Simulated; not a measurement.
Cm44+, configuration [Kr] 4d10 4f6 (the NIST ground configuration). Calculated with a radial shooting solver on a logarithmic mesh with Libxc functionals: scalar-relativistic Kohn-Sham, PBEsol, spin-polarised, spherical densities, finite nucleus; open shells are filled with parallel spins first (spin-orbit coupling, left out, can overturn this in heavy ions); Fermi nuclear charge, rms radius 5.8153 fm.

Normalised radial functions P(r) = r R(r), r in bohr:

r	4d up	4f up	4f down
0.0009887	0.0001	0.0000	0.0000
0.001267	0.0002	0.0000	0.0000
0.001637	0.0003	0.0000	0.0000
0.002114	0.0006	0.0000	0.0000
0.002731	0.0011	0.0000	0.0000
0.003528	0.0022	0.0000	0.0000
0.004557	0.0042	0.0000	0.0000
0.005839	0.0081	0.0001	0.0001
0.007543	0.0156	0.0002	0.0002
0.009744	0.0298	0.0005	0.0005
0.01259	0.0560	0.0013	0.0013
0.01626	0.1030	0.0033	0.0033
0.021	0.1840	0.0079	0.0079
0.02713	0.3157	0.0187	0.0187
0.03477	0.5061	0.0418	0.0417
0.04491	0.7677	0.0916	0.0916
0.05801	1.0562	0.1907	0.1905
0.07494	1.2641	0.3712	0.3708
0.0968	1.2125	0.6657	0.6647
0.125	0.7213	1.0794	1.0772
0.1602	-0.1900	1.5340	1.5296
0.207	-1.2832	1.9049	1.8984
0.2674	-1.9841	1.9744	1.9703
0.3454	-1.9053	1.6405	1.6424
0.4461	-1.2218	1.0353	1.0418
0.5763	-0.5029	0.4589	0.4655
0.7385	-0.1278	0.1348	0.1382
0.954	-0.0160	0.0211	0.0219
1.232	-0.0008	0.0015	0.0016
1.592	0.0000	0.0000	0.0000

4d up: eigenvalue -2519.3 eV, 1 radial node at r = 0.153 bohr, <r> = 0.310 bohr, 90 % of the charge inside 0.453 bohr. 4f up: eigenvalue -2149.6 eV, 0 radial nodes, <r> = 0.289 bohr, 90 % of the charge inside 0.433 bohr. 4f down (empty): eigenvalue -2134.2 eV, 0 radial nodes, <r> = 0.290 bohr, 90 % of the charge inside 0.435 bohr.

Cost: the run behind this took 0.23 s on one thread (processor not recorded).
